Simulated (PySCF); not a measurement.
Steps of a relaxation of [Pb(NC)2]2+

[Pb(NC)2]2+ (singlet). PySCF 2.14.0, RKS r2SCAN, Pb def2-SVP with ECP60, N def2-SVP, C def2-SVP; non-relativistic Hamiltonian with scalar-relativistic core potentials where named; density fitting; no spin-orbit coupling. Origin of the start: template. Columns: position (Å) and force (eV/Å). Energies are counted from the last step; some of the 6 steps are shown. Forces carry noise of the integration grid, about 0.01 to 0.03 eV/Å.

Run from Python with OMP_NUM_THREADS=2. Where DIIS fails, smearing, a level shift and second-order steps follow.
It took 51 s on 2 threads of Arm Neoverse V1, on a shared host, from the converged density of the start.

```xyz
5
step 0  E = 0.575 eV
Pb    0.0000    0.0000    0.0000     0.00    0.00    0.00
N     0.0000    0.0000    2.0832     0.00    0.00   -0.12
C     0.0000    0.0000    3.2632     0.00    0.00    2.20
N     0.0000    0.0000   -2.0832     0.00    0.00    0.12
C     0.0000    0.0000   -3.2632     0.00    0.00   -2.20
```

```xyz
5
step 2  E = 0.090 eV
Pb    0.0000    0.0000    0.0000     0.00    0.00    0.00
N     0.0000    0.0000    2.2592     0.00    0.00    1.26
C     0.0000    0.0000    3.4547     0.00    0.00   -0.62
N     0.0000    0.0000   -2.2592     0.00    0.00   -1.26
C     0.0000    0.0000   -3.4547     0.00    0.00    0.62
```

```xyz
5
step 3  E = 0.007 eV
Pb    0.0000    0.0000    0.0000     0.00    0.00    0.00
N     0.0000    0.0000    2.3554     0.00    0.00   -0.14
C     0.0000    0.0000    3.5367     0.00    0.00    0.32
N     0.0000    0.0000   -2.3554     0.00    0.00    0.14
C     0.0000    0.0000   -3.5367     0.00    0.00   -0.32
```

Q: Where does the relaxation end?

A: It converges at step 5 in D∞h:
```xyz
5
step 5  E = 0
Pb    0.0000    0.0000    0.0000
N     0.0000    0.0000    2.3932
C     0.0000    0.0000    3.5761
N     0.0000    0.0000   -2.3932
C     0.0000    0.0000   -3.5761
```

Q: How did the contacts change?

A: 
```csv
contact,start (Å),end (Å)
Pb1–N2 (NC),2.083,2.393
Pb1–N4 (NC),2.083,2.393
```


The relaxed state isn't the lowest spin state tried at its geometry. No frequency check is given that shows the relaxed geometry to be a minimum.
